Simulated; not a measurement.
Program: an electronic-structure code.

input.yaml

```yaml
crystal:
  periodic: [false, false, false]
  atoms:
    - { symbol: C, position_ang: [-0.183486, 0.974083, -0.29122] }
    - { symbol: "N", position_ang: [0.428886, -0.239392, 0.337827] }
    - { symbol: B, position_ang: [1.439094, -1.161168, 1.194363] }
    - { symbol: C, position_ang: [0.081044, -1.499921, 0.30758] }
    - { symbol: H, position_ang: [-1.072481, 0.695788, -0.881257] }
    - { symbol: H, position_ang: [-0.464648, 1.678867, 0.508361] }
    - { symbol: H, position_ang: [0.569003, 1.450912, -0.940206] }
    - { symbol: H, position_ang: [-0.797403, -1.899159, -0.235448] }
magnetization:
  spin_polarized: true
basis:
  gaussian: { orbitals: STO-3G }
hamiltonian:
  xc: cam_b3lyp
  dispersion: d4
md:
  timestep: 0.5
  n_steps: 25
  ensemble: nvt_langevin
  initial_velocities: maxwell_boltzmann
  seed: 371368
  friction: 0.05
```

Launched with:

```bash
$ dft run input.yaml --threads 1 --pin off --max-ram 2048MiB --backend cpu --events-out ev --progress --plain --runs-dir out
```

Task: What happens when this is run?

Result: The input was rejected before any iteration.

```
Error: invalid value for `md.temperature`: is required — the nvt_* ensembles, npt_langevin and the maxwell_boltzmann velocity draw need a target temperature in K
```

Run time: the CAM-B3LYP-D4/STO-3G dynamics run behind this (8 atoms in its input) lasted 0.03 s of wall time on one thread of Arm Neoverse V1. The host was shared, and the program was a development build.
